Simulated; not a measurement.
All-electron atom: Cn I in [Rn] 5f14 6d8 7s2 7p2 (a chosen configuration; the ground configuration is not known). Method: scalar-relativistic Kohn-Sham, PBE, spin-unpolarised, spherical densities, point nucleus; computed with a radial shooting solver on a logarithmic mesh with Libxc functionals.

Radial electron density D(r) = 4 pi r^2 rho(r):

```
   r/bohr * D(r) (the largest magnitude, 235, reaches the edge; | marks zero)
0.0008552 |             *
 0.001012 |                *
 0.001187 |                   *
 0.001393 |                     *
 0.001648 |                        *
 0.001934 |                            *
 0.002269 |                               *
 0.002663 |                                  *
  0.00315 |                                     *
 0.003697 |                                       *
 0.004339 |                                        *
 0.005132 |                                         *
 0.006023 |                                        *
 0.007068 |                                       *
 0.008361 |                                     *
 0.009811 |                                   *
  0.01151 |                                 *
  0.01362 |                                  *
  0.01598 |                                    *
  0.01876 |                                         *
  0.02219 |                                               *
  0.02604 |                                                    *
  0.03056 |                                                      *
  0.03614 |                                                    *
  0.04242 |                                                *
  0.04978 |                                           *
  0.05888 |                                           *
   0.0691 |                                               *
  0.08109 |                                                    *
  0.09516 |                                                     *
   0.1126 |                                                *
   0.1321 |                                        *
    0.155 |                                    *
   0.1834 |                                       *
   0.2152 |                                          *
   0.2525 |                                     *
   0.2987 |                          *
   0.3506 |                  *
   0.4114 |                *
   0.4866 |                 *
   0.5711 |                *
   0.6702 |            *
   0.7928 |        *
   0.9303 |      *
    1.092 |    *
    1.291 |   *
    1.516 |  *
    1.779 | *
    2.104 |*
    2.469 |*
    2.897 *
      3.4 *
    4.022 *
     4.72 *
    5.539 *
    6.552 *
    7.689 *
    9.023 *
    10.67 *
    12.53 *
```

D(r) has 5 maxima, at r = 0.00513, 0.0308, 0.0907, 0.213, 0.491 bohr, and minima at 0.0122, 0.0552, 0.154, 0.405 bohr, inside which lie 1.78, 10.51, 30.17, 62.80 electrons.

The run behind this took 0.18 s (wall time) on one thread (processor not recorded).
